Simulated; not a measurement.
Reactions of `[CH3][AlH][O]C[SiH3]`.

Computed with an electronic-structure code on PBE0-D4/def2-TZVP structures; ΔE is electronic, products minus reactants. CCSD(T)/CBS is the MP2 limit (def2-TZVPP, def2-QZVPP) plus CCSD(T) − MP2 in def2-TZVPP, frozen cores. This one scheme is used for every species, atoms too. DFT in def2-TZVPP. B3LYP here is the variant with VWN-RPA as its local correlation; programs differ in this. Open shells (•) are unrestricted, without spin–orbit coupling. Spin–orbit coupling would lower the free atoms: a little for Al, C, O, Si. Elements past krypton have def2 core potentials. For Ga, Sn outer-core shells are correlated without core-valence functions, so the limit isn't a true one: a few kJ/mol of doubt a bond, and 10 to 20 or more in all where bonds break to atoms. Scalar relativity is left out up to krypton. One conformer a species, not always the lowest.

| reaction | B2PLYP (eV) | ωB97M-V (eV) | B3LYP-D4 (eV) |
| --- | --- | --- | --- |
| `[CH3][AlH][O]C[SiH3]` → `[CH3][AlH][O][SiH3]` + `[CH2]` (triplet) | 2.50 | 2.67 | 2.60 |
| `[CH3][AlH][O]C[SiH3]` → `CO[SiH2][AlH][CH3]` | 0.54 | 0.56 | 0.51 |
| `[CH3][AlH][O]C[SiH3]` + `[SH][GaH2]` → `[SiH3]C[S][GaH2]` + `[CH3][AlH][OH]` | -0.51 | -0.54 | -0.51 |
| `[CH3][AlH][O]C[SiH3]` → `CO[CH2][AlH][SiH3]` | 2.38 | 2.36 | 2.30 |
| `[CH3][AlH][O]C[SiH3]` + H₂ → `[AlH2][O]C[SiH3]` + CH₄ | -0.27 | -0.22 | -0.25 |
| `[CH3][AlH][O]C[SiH3]` → Al• + 2 C• + 9 H• + O• + Si• | 49.68 | 50.36 | 50.21 |
| `[CH3][AlH][O]C[SiH3]` + `C[O][Sn]([OH])([F])[F]` → `C[O][Sn]([F])([F])[O]C` + `[AlH2][O]C[SiH3]` | 1.10 | 1.13 | 1.06 |
| `[CH3][AlH][O]C[SiH3]` + `O[SiH2]F` → `O[SiH](F)C[SiH3]` + `[CH3][AlH][OH]` | -1.29 | -1.36 | -1.26 |
| `[CH3][AlH][O]C[SiH3]` + SiH₄ → `[SiH3]C[O][AlH][SiH3]` + CH₄ | -0.04 | -0.01 | -0.10 |
| `[CH3][AlH][O]C[SiH3]` → `C[SiH2][Al]([CH3])[OH]` | -1.15 | -1.13 | -1.12 |

**Question.** Give the CCSD(T)/CBS values in the same order. (Best estimate.)

**Answer.** Computed: 2.58, 0.49, -0.62, 2.33, -0.21, 50.30, 1.12, -1.38, -0.09, -1.23 eV.

Largest T1 diagnostic: 0.018, for Al•.

Wall-clock times of runs on species here (2 to 14 atoms): PBE0-D4/def2-TZVPP single point (18 runs), 0.05 to 6 s each on 2 to 4 threads, plus one NVIDIA H100 GPU for one of the runs; PBE0-D4/def2-TZVP vibrational analysis (12 runs), 0.15 s to 4.7 min each on 2 to 4 threads, plus one NVIDIA H100 GPU for 2 of the runs. They ran on various AMD EPYC, Arm Neoverse and Intel Xeon processors (where recorded). Some hosts and some GPUs were shared, so the times are rough. The program was a development build.
